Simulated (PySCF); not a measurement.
**Broadened absorption spectrum of C8H13FN2**

C8H13FN2.
Geometry (PBE0-D3(BJ)/def2-SVP, Å), atoms numbered from 1 in this order:
```
atom  x, y, z in Å
C1     1.636    2.072   -0.075
N2     2.280    1.009    0.152
C3     1.674   -0.264   -0.119
C4     2.102   -1.319    0.873
C5     0.396   -0.391   -0.856
C6    -0.945   -0.389   -0.918
N7    -1.828   -0.144    0.094
C8    -1.335    0.241    1.388
C9    -3.191    0.194   -0.215
C10    1.613   -0.673   -1.589
F11    1.936   -1.955   -1.926
H12    2.119    3.041    0.111
H13    0.598    2.082   -0.463
H14    3.200   -1.351    0.928
H15    1.722   -1.082    1.879
H16    1.726   -2.307    0.578
H17   -1.422   -0.641   -1.872
H18   -2.108    0.056    2.148
H19   -1.051    1.311    1.438
H20   -0.448   -0.355    1.643
H21   -3.355    1.287   -0.296
H22   -3.868   -0.191    0.564
H23   -3.482   -0.262   -1.172
H24    2.018    0.035   -2.325
```

Computed, not measured: TDDFT CAM-B3LYP/def2-SVPD, vertical, gas phase, core orbitals frozen in the response in PySCF.

Each state is given a Gaussian of 0.3 eV full width at half maximum, with ε(max) = 2.175×10⁸ f / Δν̃ (Δν̃ the width in cm⁻¹). The width is an assumption, not a result. The curve ends short of the highest state used, and states not computed would add to its high-energy end.

| E (eV) | ε (L mol⁻¹ cm⁻¹) |
| --- | --- |
| 4.28 | 0 |
| 4.32 | 1 |
| 4.37 | 2 |
| 4.42 | 5 |
| 4.46 | 11 |
| 4.51 | 23 |
| 4.56 | 42 |
| 4.60 | 61 |
| 4.65 | 85 |
| 4.70 | 104 |
| 4.74 | 115 |
| 4.79 | 137 |
| 4.83 | 184 |
| 4.88 | 331 |
| 4.93 | 657 |
| 4.97 | 1114 |
| 5.02 | 2019 |
| 5.07 | 3421 |
| 5.11 | 5017 |
| 5.16 | 7744 |
| 5.20 | 10502 |
| 5.25 | 14295 |
| 5.30 | 17570 |
| 5.34 | 19056 |
| 5.39 | 18971 |
| 5.44 | 17178 |
| 5.48 | 15490 |
| 5.53 | 14494 |
| 5.57 | 15190 |
| 5.62 | 17610 |
| 5.67 | 20252 |
| 5.71 | 21229 |
| 5.76 | 20044 |
| 5.81 | 16376 |
| 5.85 | 12501 |
| 5.90 | 7779 |
| 5.95 | 4171 |
| 5.99 | 2302 |
| 6.04 | 1041 |
| 6.08 | 625 |
| 6.13 | 528 |
| 6.18 | 673 |
| 6.22 | 875 |
| 6.27 | 1200 |

Task: Locate the maxima and give the states behind the curve.

Result: 231 nm (5.36 eV), ε about 19000, made up of S3 (95%); 217 nm (5.71 eV), ε about 21000, made up of S4 (98%) (ε in L mol⁻¹ cm⁻¹; maxima over ε = 5, shares over 10%). At its high-energy end, 6.27 eV, the curve is still rising (ε about 1200, from S5 and S6). The states used: S1 4.73 eV (f 0.0011); S2 5.15 eV (f 0.029); S3 5.36 eV (f 0.203); S4 5.72 eV (f 0.232); S5 6.26 eV (f 0.0065); S6 6.43 eV (f 0.011); S7 6.64 eV (f 0.054); S8 6.65 eV (f 0.013); S9 6.69 eV (f 0.099); S10 6.87 eV (f 0.026).

Task: Coming from long wavelengths, where does ε first pass 100 L mol⁻¹ cm⁻¹?

Result: At about 264 nm (4.69 eV), 0.04 eV below S1.

Task: On this curve, what absorbance would a 10⁻⁵ mol/L sample give at 280 nm over a 1 cm path?

Result: 280 nm is 4.428 eV, where ε is about 6.3 L mol⁻¹ cm⁻¹, so A = ε c l ≈ 6.3e-05 (Beer–Lambert, with the gas-phase spectrum and the assumed width).

Task: What would ε be at 5.71 eV, the highest of these maxima, with half the width (0.15 eV)?

Result: About 41100 L mol⁻¹ cm⁻¹ against 21200, a factor of about 1.9; a lone state at its own centre would give exactly 2.

Time: 51 s wall, 2.0 min CPU; peak memory 2.1 GiB. Hardware: AMD EPYC 9R45, 2 threads, shared host with 96 logical CPUs at a one-minute load of 42.

One conformer stands for the species.
